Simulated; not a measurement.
Program: an electronic-structure code. Geometries: PBE0-D4/def2-TZVP. ΔE: electronic, gas phase. CCSD(T)/CBS adds triple-zeta CCSD(T) − MP2 to the extrapolated MP2 energy (def2 sets, frozen cores). This one scheme is used for every species. DFT in def2-TZVPP. B3LYP here is the variant with VWN-RPA as its local correlation; programs differ in this. For As outer-core shells are correlated without core-valence functions, which leaves a few kJ/mol of doubt a bond. Scalar relativity is left out up to krypton. One conformer a species, not always the lowest.

`CCB(Cl)Cl` + `N[AsH2]` → `CC[AsH]N` + `ClBCl`  (substitution at a C–B bond)

(1) Is it downhill or uphill in electronic energy at CCSD(T)/CBS, and by how much? (Estimate.)

(2) What do these levels give: B3LYP-D4, ωB97X-V, ωB97M-V, r2SCAN, CCSD/def2-TZVPP, CCSD/CBS(def2)? (An estimate is asked.)

Largest T1 diagnostic among the species: 0.012.

Answers

(1) The calculation gave: Uphill: ΔE = +0.27 eV.

(2) The calculation gave: B3LYP-D4 0.30, ωB97X-V 0.32, ωB97M-V 0.33, r2SCAN 0.34, CCSD/def2-TZVPP 0.27, CCSD/CBS(def2) 0.28 eV.

In def2-TZVPP, CCSD(T) changes the Hartree–Fock value by −0.04 eV (the triples alone add −0.01 eV) and MP2 changes it by −0.06 eV.

Wall times of runs on species here (4 to 12 atoms): PBE0-D4/def2-TZVPP single point (4 runs), 1.1 to 3.5 s each; CCSD(T)/def2-TZVPP single point (4 runs), 3.9 s to 4.3 min each. They ran on 2 to 4 threads of various AMD EPYC, Arm Neoverse and Intel Xeon processors. The hosts were shared with other jobs. The program was a development build.
